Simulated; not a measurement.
The numbers below are computed, except where a source is named.
Fractional charge and spin in the 6p shell of radon: the spin-up occupation runs from 2 to 3 and the spin-down occupation from 2 to 3; the fullest corner is Rn, [Hg] 6p(up 3, down 3). Code: a radial shooting solver on a logarithmic mesh with Libxc functionals. Model: scalar-relativistic Kohn-Sham, PBE, spin-polarised, spherical densities, finite nucleus; Fermi nuclear charge, rms radius of each element as measured or else 0.836 A^(1/3) + 0.57 fm. Energy (eV) minus the two flat planes that join the four corners (they meet along the diagonal where the two added fractions sum to one electron); zero is where a piecewise linear energy would lie.

down \ up       2     2.5       3
2           0.000  -1.088   0.000
2.5        -1.088   0.165  -0.985
3           0.000  -0.985   0.000

Corners above the fullest one (they belong to Rn+ and the next ion): (up 3, down 2) 11.588 eV, (up 2, down 3) 11.588 eV, (up 2, down 2) 32.139 eV. With half an added electron in each spin the energy lies 0.165 eV from the planes, and with half an added electron in spin up alone -1.088 eV. The planes are only a guide here: the flat-plane condition holds for ground states with one frontier orbital, while this shell is degenerate and averaged over m.

Time and hardware: 6 timed runs behind this took 0.3 to 0.32 s of wall time each (median 0.31 s), on one thread (processor not recorded).
